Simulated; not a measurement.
Ac16+, configuration [Xe] 4f14 5d5.

Calculated with a radial shooting solver on a logarithmic mesh with Libxc functionals: scalar-relativistic Kohn-Sham, PBE, spin-unpolarised, spherical densities, point nucleus.

Energy parts (hartree):
part                       energy
total                 -25621.8206
kinetic                29784.6657
electron-nucleus      -63755.7976
Hartree                 8782.8706
exchange-correlation    -433.5593

Orbitals (lengths in bohr, moments of r in powers of bohr):
orbital,occ.,eigenvalue (hartree),<1/r>
1s,2,-3948.050,116.0
2s,2,-737.9804,27.31
2p,6,-621.2038,23.16
3s,2,-192.2915,10.09
3p,6,-159.5991,8.912
3d,10,-129.8931,8.300
4s,2,-55.91483,4.393
4p,6,-45.20462,3.894
4d,10,-33.96763,3.520
4f,14,-21.88335,3.177
5s,2,-19.99873,2.004
5p,6,-16.58747,1.765
5d,5,-12.77527,1.526

The highest occupied level is 5d at -347.63 eV. The density falls to 0.001 e/bohr^3 at r = 1.95 bohr.

Time and hardware: the calculation behind this took 0.17 s of wall time on one thread (processor not recorded).
